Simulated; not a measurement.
`O[SiH](O)C[SiH](O)F` + NH₃ → `NC[SiH](O)O` + `O[SiH2]F`  (substitution at a C–Si bond)

Calculated with an electronic-structure code (gas phase, PBE0-D4/def2-TZVP geometries, no zero-point term in ΔE). CCSD(T)/CBS adds triple-zeta CCSD(T) − MP2 to the extrapolated MP2 energy (def2 sets, frozen cores). This one scheme is used for every species. DFT in def2-TZVPP. B3LYP here is the variant with VWN-RPA as its local correlation; programs differ in this. One conformer a species, not always the lowest.

```csv
level,ΔE (kJ/mol),difference from CCSD(T)/CBS
PBE-D4,134.7,-2.5
r2SCAN-D4,141.4,4.2
PBE0-D4,136.9,-0.3
B3LYP-D4,134.0,-3.2
ωB97X-V,132.4,-4.8
ωB97M-V,138.6,1.4
B2PLYP,128.9,-8.3
PBE,127.2,-10.0
r2SCAN,139.3,2.1
PBE0,130.1,-7.1
B3LYP,122.0,-15.2
HF/def2-TZVPP,115.8,-21.4
MP2/def2-TZVPP,139.3,2.1
SCS-MP2/def2-TZVPP,129.9,-7.3
CCSD/def2-TZVPP,131.9,-5.3
CCSD(T)/def2-TZVPP,134.6,-2.6
HF/def2-QZVPP,115.1,-22.1
MP2/def2-QZVPP,140.5,3.3
SCS-MP2/def2-QZVPP,131.1,-6.1
HF/CBS(def2),115.0,-22.2
MP2/CBS(def2),141.8,4.6
CCSD/CBS(def2),134.4,-2.8
CCSD(T)/CBS,137.2,0
```

Largest T1 diagnostic among the species: 0.012.

The D4 term adds +12.0 kJ/mol with B3LYP and +6.8 kJ/mol with PBE0; it sums over pairs of atoms, weighted by their polarisabilities, and B3LYP, whose exchange is more repulsive, gets the larger term. In def2-TZVPP, CCSD(T) changes the Hartree–Fock value by +18.8 kJ/mol (the triples alone add +2.7 kJ/mol) and MP2 changes it by +23.5 kJ/mol.

CCSD(T)/CBS has its own doubt, a few kJ/mol and more with outer-core shells, so smaller differences from it don't rank the levels.

Wall times of runs on species here (4 to 14 atoms): PBE0-D4/def2-TZVPP single point (4 runs), 0.46 to 3 s each on 2 to 4 threads, plus one NVIDIA H100 GPU for one of the runs; PBE0-D4/def2-TZVP relaxation (4 runs), 2.4 to 51 s each on 2 to 4 threads, plus one NVIDIA H100 GPU for one of the runs. They ran on AMD EPYC 7R13 or Arm Neoverse V1 (where recorded). Some hosts and some GPUs were shared with other jobs. The program was a development build.
